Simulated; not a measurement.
Sum of <r^2> over all electrons (bohr^2) across the periodic table, neutral atoms in their NIST ground configurations, period by period with the f blocks last; some elements are not shown. Calculated with a radial shooting solver on a logarithmic mesh with Libxc functionals: Dirac Kohn-Sham, LDA (Slater exchange, Perdew-Wang correlation), spin-unpolarised, spherical densities, finite nucleus; open shells are shared between the two j in proportion to 2j + 1; Fermi nuclear charge, rms radius of each element as measured or else 0.836 A^(1/3) + 0.57 fm.

He 2.57
Li 19.4  Be 17.0  B 16.4  C 14.7  N 13.2  O 11.8  F 10.8  Ne 9.85
Mg 28.0  Al 33.1  Si 32.7  P 31.2  S 29.5  Cl 27.8  Ar 26.2
K 47.6  Ca 52.1  Sc 49.4  Ti 46.7  V 44.3  Cr 39.1  Mn 40.2  Fe 38.4  Co 36.8  Ni 35.3  Cu 31.2  Zn 32.7  Ga 39.7  Ge 41.3  As 41.4  Se 40.9  Br 40.1  Kr 39.2
Rb 62.0  Sr 68.5  Zr 65.4  Nb 59.7  Mo 57.2  Tc 58.7  Ru 53.1  Rh 51.3  Pd 45.1  Ag 48.1  Cd 50.2  In 58.4  Sn 61.0  Sb 61.9  Te 62.0  I 61.6  Xe 60.9
Cs 86.6  Ba 95.4  Lu 73.4  Hf 72.4  Ta 70.9  W 69.4  Re 67.9  Os 66.5  Ir 65.1  Pt 61.4  Au 60.1  Hg 61.2  Tl 70.4  Pb 74.0  Bi 75.6  Po 76.3  At 76.5  Rn 76.3
Fr 99.5  Ra 109  Lr 103  Rf 88.3  Db 87.3  Sg 86.1  Bh 84.8  Hs 83.5
La 94.5  Ce 92.3  Pr 89.1  Nd 87.1  Pm 85.2  Sm 83.4  Eu 81.7  Gd 81.9  Tb 78.5  Dy 77.0  Ho 75.6  Er 74.2  Tm 72.8  Yb 71.5
Ac 111  Th 110  Pa 106  U 104  Np 102  Pu 97.6  Am 95.6  Cm 97.3  Bk 92.0  Cf 90.3  Es 88.7  Fm 87.2  Md 85.7  No 84.2

Timing: 105 timed runs behind this took 0.02 to 3.5 s of wall time each (median 0.11 s), on one thread (processor not recorded).
